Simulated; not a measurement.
Results of a calculation; reference values are marked as such.
Species: C+. Configuration: [He] 2s2 3s1 (not the ground configuration). Level of theory: scalar-relativistic Kohn-Sham, PBE, spin-polarised, spherical densities, finite nucleus; open shells are filled with parallel spins first; Fermi nuclear charge, rms radius 2.4702 fm (a radial shooting solver on a logarithmic mesh with Libxc functionals).

X-ray form factor f0, the Fourier transform of the density (f0(0) = 5):

sin(theta)/lambda (1/angstrom)  f0 (electrons)
0.05                                     4.614
0.1                                      3.885
0.15                                     3.329
0.2                                      2.962
0.25                                     2.658
0.3                                      2.375
0.4                                      1.930
0.5                                      1.673
0.6                                      1.526
0.8                                      1.326
1                                        1.128
1.25                                     0.882
1.5                                      0.672
2                                        0.382

The calculation behind this took 0.07 s (wall time) on one thread (processor not recorded).
